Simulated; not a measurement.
Input:

Input:
```yaml
crystal:
  periodic: [false, false, false]
  atoms:
    - {symbol: Si, position_ang: [-0.05446077, -0.02835933, 0.41810595]}
    - {symbol: O, position_ang: [0.75189091, -1.21217452, -0.21553791]}
    - {symbol: H, position_ang: [1.05097533, -1.46321381, -1.10216151]}
    - {symbol: O, position_ang: [-0.69291771, 1.24288361, -0.23721083]}
    - {symbol: H, position_ang: [-0.76031015, 1.61457176, -1.12933179]}
basis:
  gaussian:
    orbitals: 6-31G*
total_charge: 1
magnetization: {spin_polarized: true, initial_magnetization: 1}
correlation: {method: ccsd_t, electrons: outside_noble_gas}
```

**Question.** What final total energy does it print?

**Answer.** -439.99172 Eh (CCSD(T)/6-31G*).
